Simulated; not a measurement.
Coupled-cluster diagnostics for Cu(IH)(SeMe) (C₄H₇CuN₂Se).

Geometry of the singlet (PBE0-D4/def2-SVP):

Cartesian coordinates in Å:
```
Cu 0.117 -0.450 1.198
C -0.312 0.903 -0.077
N 0.500 1.834 -0.628
C -0.152 2.648 -1.527
C -1.441 2.217 -1.550
N -1.502 1.164 -0.665
H 1.480 1.902 -0.386
H 0.338 3.452 -2.068
H -2.298 2.571 -2.116
H -2.333 0.627 -0.455
Se 0.617 -2.032 2.746
C 1.165 -3.489 1.544
H 0.343 -3.795 0.882
H 1.446 -4.349 2.167
H 2.033 -3.204 0.934
```

Correlated methods freeze 24 core orbitals; core or outer-core shells of Se are correlated, in sets that lack core-valence functions.

(1) Estimate the CCSD(T) correlation energy, the shares of MP2 and (T), T1 and the reference's ⟨S²⟩ for: charge 0, singlet, own geometry in def2-SVP; and the rough time on 4 threads of Arm Neoverse V1 on a shared host.

## Answers

(1) 
```json
{"state": "charge 0, singlet, own geometry", "basis": "def2-SVP", "correlation (eV)": "-40.543", "MP2 share (%)": "96.1", "(T) share (%)": "3.9", "T1": "0.018", "⟨S²⟩ (pure)": "0.00 (0.00)", "wall time": "3.1 min", "remarks": "test for broken spin undecided"}
```
Customary marks for T1 are 0.02 (closed shells), 0.045 (open shells) and about 0.05 (3d metals). T1 stays under 0.02 throughout.
